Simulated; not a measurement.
Reactions of AlCl$_{2}$H$_{2}$N (`[NH2][Al]([Cl])[Cl]`).

Computed with an electronic-structure code on PBE0-D4/def2-TZVP structures; ΔE is electronic, products minus reactants. CCSD(T)/CBS is the MP2 limit (def2-TZVPP, def2-QZVPP) plus CCSD(T) − MP2 in def2-TZVPP, frozen cores. This one scheme is used for every species. Functionals use def2-TZVPP. For Br outer-core shells are correlated without core-valence functions, which leaves a few kJ/mol of doubt a bond. Scalar relativity is left out up to krypton. Each species was taken in one conformer, which may not be the lowest.

```tsv
reaction	CCSD(T)/CBS(def2) (eV)
`[NH2][Al]([Cl])[Cl]` + CH₃OH → `C[O][Al]([Cl])[Cl]` + NH₃	-0.39
`[NH2][Al]([Cl])[Cl]` + H₂S → `[SH][Al]([Cl])[Cl]` + NH₃	-0.18
`[NH2][Al]([Cl])[Cl]` + propene → `C=C[CH2][Al]([Cl])[Cl]` + NH₃	0.94
`[NH2][Al]([Cl])[Cl]` + H₂ → `[Cl][AlH][Cl]` + NH₃	0.78
`[NH2][Al]([Cl])[Cl]` + HBr → `[Cl][Al]([Cl])[Br]` + NH₃	?
```

Q: Fill in the missing values. (Estimate.)

A: Computed: `[NH2][Al]([Cl])[Cl]` + HBr → `[Cl][Al]([Cl])[Br]` + NH₃: -0.63 eV.

Largest T1 diagnostic: 0.010, for `C[O][Al]([Cl])[Cl]`.

Wall-clock times of runs on species here (2 to 11 atoms): PBE0-D4/def2-TZVPP single point (12 runs), 0.05 to 8.5 s each; PBE0-D4/def2-TZVP vibrational analysis (12 runs), 0.15 s to 5 min each. They ran on 2 to 4 threads of various AMD EPYC and Arm Neoverse processors (where recorded). Some hosts were shared, so the times are rough. The program was a development build.
